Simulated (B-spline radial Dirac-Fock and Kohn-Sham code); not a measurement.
**Radiative decay of the 3p3/2 hole in Es⁺**

System: einsteinium as Es⁺ in the configuration [Rn] 5f11 6d1 (not the ground configuration).

Calculated with a radial atomic solver, using independent-particle rates on relativistic LDA orbitals of the hole state (multipoles up to L = 3, Coulomb Auger matrix elements, transition energies from Dirac-Fock).

```csv
line,multipole,energy (eV),width (meV),share (%)
M3-M4,E1,650.2,0.187,0.0859
M3-M5,E1,898.6,4.80,2.20
M3-N1,E1,3380.7,34.6,15.9
M3-N2,E2,3575.8,0.128,0.0589
M3-N3,E2,3929.3,0.110,0.0504
M3-N4,E1,4236.1,15.8,7.27
Mγ (M3-N5),E1,4299.3,116,53.4
M3-N6,E2,–,0.337,0.155
M3-N7,E2,–,2.01,0.921
M3-O1,E1,4830.4,9.22,4.23
M3-O4,E1,5121.9,3.74,1.72
M3-O5,E1,5135.3,28.2,12.9
M3-P1,E1,5207.9,1.84,0.843
M3-O7,E2,5267.3,0.136,0.0626
M3-P5,E1,5271.1,0.182,0.0835
```

The listed lines hold 99.9 % of the radiative rate. A dash stands for an energy that rests on an unreliable hole state. The radiative width is 0.218 eV in the length form and 0.217 eV in the velocity form; the two differ because the transition energies are not eigenvalue differences of the potential that gave the orbitals.
